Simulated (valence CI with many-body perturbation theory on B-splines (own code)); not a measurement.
## Fm LXXVIII: calculated level list

Computed by configuration interaction combined with many-body perturbation theory (CI+MBPT): five valence electrons over a frozen Dirac-Fock core [Ar], a basis of 7 s, 7 p, 8 d, 6 f, 4 g, 1 h functions for each j, with the one-electron correlation potential Σ1 (screened to all orders), the two-electron term Σ2, the three-electron term Σ3, Breit, model QED; selected single and double excitations, second order for the rest, scaled by the run's own slope (own B-spline code, finite nucleus).

No measured spectrum was set against this ion. As an estimate, large intervals hold to a few tenths of a per cent, small ones and those within an open d or f shell to about a per cent. Excitations out of the core, of the other parity, are not computed and may begin above about 378 eV (a cautious bound); beyond it only levels of the ground parity were kept, without lifetimes. Only levels of the ground parity were solved; by the run's estimate the other parity begins above the list, which can be wrong where configurations are misplaced.

Levels 1 to 27 of 27, with energies above the lowest level, (3d3/2^4 3d5/2) J=5/2. "Leading %" is the weight of the configuration and term that name the level; weights of strongly mixed levels are sums over their largest components and can fall short. In the jj column 3d3/2^4 stands for four electrons in 3d with j = 3/2.

```tsv
No.	Configuration	Term	J	E (eV)	Leading %	Second component	g	Leading jj
1	3d5	2D	5/2	0.00	29	21 % 3d5 4P	1.202	3d3/2^4 3d5/2 (100 %)
2	3d5	6S	5/2	275.90	28	26 % 3d5 4P	1.295	3d3/2^3 3d5/2^2 (99 %)
3	3d5	2H	11/2	290.13	48	27 % 3d5 4G	1.073	3d3/2^3 3d5/2^2 (100 %)
4	3d5	4G	7/2	290.65	29	27 % 3d5 2F	1.151	3d3/2^3 3d5/2^2 (100 %)
5	3d5	4D	3/2	295.25	36	25 % 3d5 4P	1.085	3d3/2^3 3d5/2^2 (100 %)
6	3d5	2G	9/2	300.68	38	23 % 3d5 4F	1.112	3d3/2^3 3d5/2^2 (100 %)
7	3d5	2D	5/2	307.95	43	22 % 3d5 2F	1.107	3d3/2^3 3d5/2^2 (100 %)
8	3d5	2F	7/2	313.62	39	38 % 3d5 2G	1.044	3d3/2^3 3d5/2^2 (100 %)
9	3d5	2S	1/2	317.55	38	30 % 3d5 4P	1.668	3d3/2^3 3d5/2^2 (99 %)
10	3d5	2D	3/2	344.58	68	14 % 3d5 4F	0.803	3d3/2^3 3d5/2^2 (99 %)
11	3d5	6S	5/2	565.28	40	26 % 3d5 4G	1.330	3d3/2^2 3d5/2^3 (99 %)
12	3d5	4G	11/2	575.96	52	48 % 3d5 2I	1.081	3d3/2^2 3d5/2^3 (100 %)
13	3d5	4D	7/2	577.88	52	43 % 3d5 4G	1.197	3d3/2^2 3d5/2^3 (100 %)
14	3d5	4G	9/2	579.79	66	34 % 3d5 2G	1.128	3d3/2^2 3d5/2^3 (100 %)
15	3d5	2I	13/2	581.33	100		1.053	3d3/2^2 3d5/2^3 (100 %)
16	3d5	4D	1/2	590.80	80	20 % 3d5 2S	0.381	3d3/2^2 3d5/2^3 (100 %)
17	3d5	4P	3/2	592.03	54	36 % 3d5 4F	1.141	3d3/2^2 3d5/2^3 (100 %)
18	3d5	2F	5/2	592.14	43	34 % 3d5 4D	1.011	3d3/2^2 3d5/2^3 (100 %)
19	3d5	2H	9/2	598.84	54	46 % 3d5 4F	1.081	3d3/2^2 3d5/2^3 (100 %)
20	3d5	2G	7/2	602.10	61	36 % 3d5 2F	0.966	3d3/2^2 3d5/2^3 (100 %)
21	3d5	2D	3/2	606.00	81	19 % 3d5 4D	0.853	3d3/2^2 3d5/2^3 (99 %)
22	3d5	4F	5/2	607.77	66	27 % 3d5 2D	1.038	3d3/2^2 3d5/2^3 (100 %)
23	3d5	2G	7/2	615.97	50	30 % 3d5 2F	1.012	3d3/2^2 3d5/2^3 (100 %)
24	3d5	4P	1/2	617.39	52	46 % 3d5 2P	1.718	3d3/2^2 3d5/2^3 (98 %)
25	3d5	2G	9/2	629.10	82	10 % 3d5 4F	1.094	3d3/2^2 3d5/2^3 (100 %)
26	3d5	2P	3/2	653.36	74	23 % 3d5 2D	1.163	3d3/2^2 3d5/2^3 (100 %)
27	3d5	2D	5/2	660.68	84	9 % 3d5 2F	1.161	3d3/2^2 3d5/2^3 (99 %)
```

The ionisation energy to 3d4 3P_0 of the next ion comes out as 10156 eV (NIST: 10160 ± 120 eV (theoretical)). All 27 levels together are meant to be complete up to 377.75 eV.

The run behind this took 39 s on one thread of Intel Xeon at 2.3 GHz. The host was shared with other jobs.
